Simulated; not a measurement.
Reactions of C$_{8}$H$_{10}$ (`CCc1ccccc1`).

Isolated molecules relaxed with PBE0-D4/def2-TZVP; ΔE leaves out vibrations. CCSD(T)/CBS is the MP2 limit (def2-TZVPP, def2-QZVPP) plus CCSD(T) − MP2 in def2-TZVPP, frozen cores. This one scheme is used for every species. DFT in def2-TZVPP. def2 core potentials past Kr. For Ge, Sn outer-core shells are correlated without core-valence functions, which leaves a few kJ/mol of doubt a bond. Scalar relativity is left out up to krypton. One conformer a species, not always the lowest.

| reaction | ωB97M-V (kJ/mol) |
| --- | --- |
| `CCc1ccccc1` + `C=N` → `C=NCC` + `c1ccccc1` | 16 |
| `CCc1ccccc1` + `CCCS` → `CCCSCC` + `c1ccccc1` | 11 |
| `CCc1ccccc1` + NH₃ → `NCc1ccccc1` + CH₄ | 27 |
| `CCc1ccccc1` + `C[SiH2][NH][GeH3]` → `C[SiH2][N]([GeH3])c1ccccc1` + `CC` | 14 |
| `CCc1ccccc1` + `[NH2][Sn][SH]` → `C[S][Sn][NH2]` + `Cc1ccccc1` | 23 |
| `CCc1ccccc1` + `N[SiH](O)Cl` → `CO[SiH](N)Cl` + `Cc1ccccc1` | 54 |

Give the CCSD(T)/CBS values in the same order. (Best estimate.)

The program gave: 18, 11, 30, 14, 22, 59 kJ/mol.

Largest T1 diagnostic: 0.016, for `[NH2][Sn][SH]`.

Wall times of runs on species here: PBE0-D4/def2-TZVP vibrational analysis (11 runs), 1.7 s to 3.3 min each. They ran on 2 to 4 threads of various AMD EPYC and Arm Neoverse processors (where recorded), plus one NVIDIA H100 GPU for one of the runs. Some shared hosts and GPUs; development build.
